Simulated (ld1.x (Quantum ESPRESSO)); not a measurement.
**Pseudopotential generation for Er: PAW, LDA (PZ), fully relativistic.**

erbium, PAW, made with ld1.x (Quantum ESPRESSO) 7.5 (LDA (PZ), fully relativistic). Core [Kr] 4d10 5s2, reference 4f12 5p6 5d1 6s1 6p0. Waves: 6s (bound): rcut 2.75, rcutus 3.15 bohr; 6s channel at 2.05 Ry: rcut 2.75, rcutus 3.15 bohr; 5p (bound): rcut 2.00, rcutus 2.35 bohr; 6p (bound, empty): rcut 2.00, rcutus 2.35 bohr; 5d (bound): rcut 3.05, rcutus 3.60 bohr; 5d channel at 0.25 Ry: rcut 3.05, rcutus 3.60 bohr; 4f (bound): rcut 0.80, rcutus 1.00 bohr; 4f channel at 2.5 Ry: rcut 0.80, rcutus 1.00 bohr. Local part: all-electron potential smoothed inside 2.40 bohr (lloc = -2). Core correction: a·sin(br)/r model core, default radius (ld1.x builds one for every PAW set, though the input has nlcc=.false.). Augmentation charge: PSQ, inside the norm-conserving radii.

Open shells are filled in proportion to 2j + 1 (rel_dist='average').

Question: Does this generation succeed?

Answer: No. ld1.x (Quantum ESPRESSO) 7.5 stopped with "new_paw_hamiltonian: negative rho": the pseudo-density turned negative during the self-consistent test, most likely because a state had been found with a wrong node count and its wave set to zero before. Before that it printed "Warning: n=1, l=0 expected 0 nodes, found 1".

Time and hardware: the calculation behind this lasted 1.7 s of wall time on one thread (processor not recorded).
